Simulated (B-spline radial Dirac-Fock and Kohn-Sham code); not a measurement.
Total and shell-resolved photoionisation of Ra⁶⁺

System: radium as Ra⁶⁺ in the configuration [Xe] 4f14 5d10 6s2 6p2.

Input file task.json (cfg lists n, l and occupation; rrms is the nuclear radius in fm):

```json
{"items": [{
  "Z": 88,
  "q": 6,
  "cfg": [[1, 0, 2], [2, 0, 2], [2, 1, 6], [3, 0, 2], [3, 1, 6], [3, 2, 10], [4, 0, 2], [4, 1, 6], [4, 2, 10], [4, 3, 14], [5, 0, 2], [5, 1, 6], [5, 2, 10], [6, 0, 2], [6, 1, 2]],
  "A": 226,
  "rrms": 5.7211,
  "do": ["binding", "quiet", "photo", "scan"],
  "hv": [51.0, 97.1, 342.0, 408.0, 801.0, 821.0, 829.0, 907.0, 1170.0, 2480.0, 2910.0, 3140.0, 3520.0, 4120.0, 4600.0, 7220.0, 7460.0, 9640.0, 9700.0, 9870.0, 15700.0, 19300.0, 40200.0, 103000.0]
}]}
```

Command: `python xray_run.py task.json out`

Level of theory: the independent-particle Dirac-Slater model, thresholds from Dirac-Fock; a radial B-spline solver.

Computed thresholds (eV): K 103987.0, L1 19315.9, L2 18561.3, L3 15521.7, M1 4906.3, M2 4566.8, M3 3868.5, M4 3327.3, M5 3184.6, N1 1291.8, N2 1140.6, N3 961.3, N4 717.8, N5 684.5, N6 363.4, N7 355.5, O1 332.5, O2 274.0, O3 234.8, O4 146.6, O5 140.9, P1 99.64, P2 83.68, P3 75.95.

```
photon energy (eV)  total (b)  K (%)  L (%)  M (%)  N (%)  O (%)  P (%)
              97.1     165700      –      –      –      –      –  100.0
               342     517400      –      –      –      –   93.2    6.8
               408  3.883e+06      –      –      –   88.0   11.3    0.7
               801  3.153e+06      –      –      –   91.7    8.0    0.4
               821  3.034e+06      –      –      –   91.6    8.0    0.4
               829  2.988e+06      –      –      –   91.6    8.1    0.4
               907  2.573e+06      –      –      –   91.2    8.4    0.4
              1170  1.768e+06      –      –      –   90.9    8.8    0.4
              2480     380800      –      –      –   87.7   11.8    0.5
              2910     265800      –      –      –   86.9   12.5    0.6
              3140     223600      –      –      –   86.6   12.8    0.6
              3520     602700      –      –   71.5   24.6    3.8    0.2
              4120     474300      –      –   74.9   21.5    3.5    0.2
              4600     382800      –      –   76.0   20.4    3.4    0.2
              7220     131900      –      –   76.8   19.4    3.6    0.2
              7460     121500      –      –   76.8   19.4    3.6    0.2
              9640      63530      –      –   76.6   19.4    3.8    0.3
              9700      62540      –      –   76.6   19.4    3.8    0.3
              9870      59830      –      –   76.5   19.4    3.8    0.3
             15700      43680      –   58.7   31.4    8.0    1.7    0.1
             19300      35240      –   70.2   22.6    5.8    1.2    0.1
             40200       6065      –   75.5   18.5    4.8    1.1    0.1
            103000      477.0      –   75.8   18.2    4.8    1.1    0.2
```

Run: 11 s of CPU time on 1 thread of Intel(R) Xeon(R) Platinum 8488C (shared host), peak memory 0.45 GiB.
